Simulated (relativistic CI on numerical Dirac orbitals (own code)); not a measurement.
Electric-dipole transitions in Db⁷⁺

Calculated at this level of theory: Dirac-Coulomb-Breit CI, separate exchange-only KLI orbitals for each configuration, QED by a radiative potential, unscaled Slater integrals (own radial code, finite nucleus).

Configurations in the expansion (outside the closed core [Xe] 4f14): 5d10 5f12 6s2 6p6, 5d10 5f14 6s2 6p4, 5d10 5f13 6s2 6p5, 5d10 5f12 6s2 6p5 6d, 5d10 5f10 6s2 6p6 6d2, 5d10 5f11 6s2 6p6 6d, 5d10 5f13 6s2 6p4 6d, 5d10 5f11 6s2 6p6 7s, 5d10 5f13 6s2 6p4 7s, 5d10 5f14 6s 6p5, 5d10 5f14 6p6, 5d10 5f11 6s2 6p6 5g, 5d10 5f12 6s2 6p5 7s, 5d10 5f13 6s 6p6, 5d10 5f12 6s 6p6 6d, 5d10 5f13 6s2 6p4 7p, 5d10 5f11 6s2 6p6 7p, 5d10 5f12 6s2 6p5 6g, 5d10 5f10 6s2 6p6 7s2, 5d10 5f12 6s 6p6 6f, 5d10 5f11 6s2 6p6 7d, 5d10 5f13 6s2 6p4 5g, 5d10 5f11 6s2 6p6 8s, 5d10 5f12 6s2 6p5 7d, 5d9 5f13 6s2 6p6, 5d10 5f11 6s2 6p6 9s, 5d10 5f13 6p6 6d, 5d9 5f14 6s 6p6. Levels of other configurations are missing.

```
λ vac (Å)                        Lower                             Upper   A (s⁻¹)        gf  Branching (%)
   288.28   5d10 5f12 6s2 6p6 3H_6 [1]  5d10 5f12 6s2 6p5 6d 3H°_5 [398]  1.84e+08  2.52e-02           35.6
   289.04   5d10 5f12 6s2 6p6 3H_6 [1]  5d10 5f13 6s2 6p4 6d 5H°_7 [388]  7.95e+08  1.49e-01           99.0
   290.48   5d10 5f12 6s2 6p6 3H_6 [1]  5d10 5f12 6s2 6p5 6d 3I°_7 [377]  1.97e+08  3.75e-02           94.6
   292.06   5d10 5f12 6s2 6p6 3F_4 [2]  5d10 5f12 6s2 6p5 6d 3F°_3 [387]  2.95e+08  2.64e-02           42.8
   292.21   5d10 5f12 6s2 6p6 3H_6 [1]  5d10 5f12 6s2 6p5 6d 3H°_5 [355]  1.44e+08  2.03e-02           27.6
   293.82   5d10 5f12 6s2 6p6 3H_6 [1]  5d10 5f11 6s2 6p6 6d 3H°_5 [337]  2.97e+08  4.23e-02           49.1
   295.31   5d10 5f12 6s2 6p6 3H_6 [1]  5d10 5f12 6s2 6p5 6d 3G°_5 [324]  1.40e+08  2.01e-02           44.4
   296.87   5d10 5f12 6s2 6p6 3F_4 [2]  5d10 5f11 6s2 6p6 6d 3H°_5 [337]  2.62e+08  3.81e-02           43.3
   296.87   5d10 5f12 6s2 6p6 3F_4 [2]  5d10 5f12 6s2 6p5 6d 1F°_3 [336]  4.76e+08  4.40e-02           43.9
   297.02   5d10 5f12 6s2 6p6 3H_6 [1]  5d10 5f12 6s2 6p5 6d 3G°_5 [306]  1.79e+08  2.60e-02           35.4
   297.47   5d10 5f12 6s2 6p6 3F_4 [2]  5d10 5f12 6s2 6p5 6d 3F°_4 [331]  2.51e+08  3.00e-02           42.8
   297.96   5d10 5f12 6s2 6p6 3H_6 [1]  5d10 5f11 6s2 6p6 6d 3K°_7 [293]  1.14e+08  2.28e-02           92.9
   298.68   5d10 5f12 6s2 6p6 3H_6 [1]  5d10 5f11 6s2 6p6 6d 3I°_7 [286]  1.16e+08  2.33e-02           79.3
   299.60   5d10 5f12 6s2 6p6 3H_6 [1]  5d10 5f12 6s2 6p5 6d 3I°_7 [278]  2.24e+08  4.52e-02          100.0
   299.66   5d10 5f12 6s2 6p6 3H_6 [1]  5d10 5f12 6s2 6p5 6d 3K°_6 [277]  1.09e+08  1.91e-02           73.5
   300.78   5d10 5f12 6s2 6p6 3H_6 [1]  5d10 5f12 6s2 6p5 6d 3G°_5 [265]  2.98e+08  4.44e-02           91.1
   300.90   5d10 5f12 6s2 6p6 3H_6 [1]  5d10 5f11 6s2 6p6 6d 3I°_7 [264]  4.75e+08  9.68e-02           94.4
   301.20   5d10 5f12 6s2 6p6 3H_6 [1]  5d10 5f12 6s2 6p5 6d 3H°_6 [262]  1.45e+08  2.56e-02           89.0
   301.53   5d10 5f12 6s2 6p6 3F_4 [2]  5d10 5f11 6s2 6p6 6d 3G°_4 [288]  2.13e+08  2.62e-02           57.1
   301.59   5d10 5f12 6s2 6p6 3H_6 [1]  5d10 5f12 6s2 6p5 6d 3I°_6 [260]  2.54e+08  4.50e-02           70.5
   305.72   5d10 5f12 6s2 6p6 3H_6 [1]  5d10 5f11 6s2 6p6 6d 3K°_7 [227]  9.65e+07  2.03e-02           89.3
   306.28   5d10 5f12 6s2 6p6 3F_4 [2]  5d10 5f11 6s2 6p6 6d 3G°_4 [244]  3.28e+08  4.15e-02           57.2
   307.25   5d10 5f12 6s2 6p6 3H_6 [1]  5d10 5f12 6s2 6p5 6d 3G°_5 [212]  2.36e+08  3.67e-02           41.8
   308.59   5d10 5f12 6s2 6p6 3H_6 [1]  5d10 5f11 6s2 6p6 6d 5H°_6 [200]  1.59e+08  2.95e-02           87.8
   309.36   5d10 5f12 6s2 6p6 3F_4 [2]  5d10 5f12 6s2 6p5 6d 3G°_5 [224]  2.11e+08  3.33e-02           24.8
   310.03   5d10 5f12 6s2 6p6 3H_6 [1]  5d10 5f12 6s2 6p5 6d 3G°_5 [190]  1.90e+08  3.01e-02           67.1
   310.56   5d10 5f12 6s2 6p6 3H_6 [1]  5d10 5f11 6s2 6p6 6d 3I°_7 [184]  1.58e+08  3.42e-02           99.9
   311.94   5d10 5f12 6s2 6p6 1D_2 [3]  5d10 5f11 6s2 6p6 6d 3D°_2 [330]  3.46e+08  2.52e-02           57.9
   312.95   5d10 5f12 6s2 6p6 3H_6 [1]  5d10 5f12 6s2 6p5 6d 5H°_7 [165]  8.80e+07  1.94e-02           97.8
   313.29   5d10 5f12 6s2 6p6 3F_4 [2]  5d10 5f12 6s2 6p5 6d 3F°_4 [192]  2.36e+08  3.13e-02           58.1
   319.63   5d10 5f12 6s2 6p6 3H_6 [1]  5d10 5f12 6s2 6p5 6d 5I°_6 [130]  2.20e+08  4.38e-02           77.7
   320.26   5d10 5f12 6s2 6p6 3F_4 [2]  5d10 5f12 6s2 6p5 6d 3G°_5 [145]  3.91e+08  6.62e-02           40.3
   321.62   5d10 5f13 6s2 6p5 3F_4 [8]  5d10 5f12 6s2 6p5 6d 3H°_5 [398]  2.60e+08  4.44e-02           50.4
   323.07   5d10 5f13 6s2 6p5 3G_5 [9]  5d10 5f12 6s2 6p5 6d 3G°_5 [396]  7.13e+08  1.23e-01           91.2
   323.19   5d10 5f12 6s2 6p6 3H_6 [1]  5d10 5f12 6s2 6p5 6d 5H°_7 [108]  1.29e+08  3.04e-02           99.8
   324.23   5d10 5f13 6s2 6p5 3F_4 [8]  5d10 5f12 6s2 6p5 6d 3G°_4 [378]  3.94e+08  5.59e-02           53.0
   325.52   5d10 5f13 6s2 6p5 3F_4 [8]  5d10 5f11 6s2 6p6 6d 3F°_4 [366]  2.65e+08  3.79e-02           39.0
   326.15   5d10 5f13 6s2 6p5 3G_5 [9]  5d10 5f12 6s2 6p5 6d 3H°_6 [372]  2.35e+08  4.87e-02           76.7
   326.83   5d10 5f12 6s2 6p6 1D_2 [3]  5d10 5f11 6s2 6p6 6d 3D°_3 [208]  2.62e+08  2.94e-02           51.7
   327.67   5d10 5f13 6s2 6p5 1F_3 [7]  5d10 5f12 6s2 6p5 6d 1F°_3 [336]  3.15e+08  3.55e-02           29.1
   328.00   5d10 5f13 6s2 6p5 3F_4 [8]  5d10 5f12 6s2 6p5 6d 3G°_4 [342]  2.73e+08  3.96e-02           80.2
   332.92   5d10 5f13 6s2 6p5 3G_5 [9]  5d10 5f12 6s2 6p5 6d 3G°_5 [311]  7.77e+08  1.42e-01           84.3
   334.21   5d10 5f13 6s2 6p5 3G_5 [9]  5d10 5f12 6s2 6p5 6d 3G°_5 [298]  2.49e+08  4.60e-02           33.0
   337.23  5d10 5f13 6s2 6p5 1D_2 [12]  5d10 5f12 6s2 6p5 6d 3F°_2 [389]  8.62e+08  7.35e-02           69.2
   341.23   5d10 5f13 6s2 6p5 3G_5 [9]  5d10 5f12 6s2 6p5 6d 3G°_5 [246]  2.15e+08  4.12e-02           70.1
```

Terms are leading LS components. Brackets give the number of a level in order of energy, since labels repeat. The list gives strong lines, with weight on those to low levels, without lines whose two gauges differ by over a factor of 2.5, among the lowest 400 of 9995 levels, so that lines to higher ones, which can be the strongest, are missing. Levels whose partners in the same complex of configurations lie outside the list can be far off, and so can their lines. Rates are taken at the computed energies, electric ones in the length gauge.

At this charge configurations can still be misplaced by up to about 7 % of their energy. Terms inside the open d or f shell come out 10 to 20 % too wide with unscaled integrals. Levels and lines within the n = 5 or 6 shells can be off by up to 10 % or somewhat more, and those that change n by about 2 %, since core polarisation is missing. Levels that differ in their count of f electrons can be misplaced by several ten thousand cm⁻¹, since the correlation energy of f electrons is missing or only estimated; rates across such gaps can be off by orders of magnitude.

LS names give the leading component of a level, which can be under half, so a name can repeat, a term be missing and a line seem to break the LS rules.

The calculation behind this took 33 s on one thread (processor not recorded).
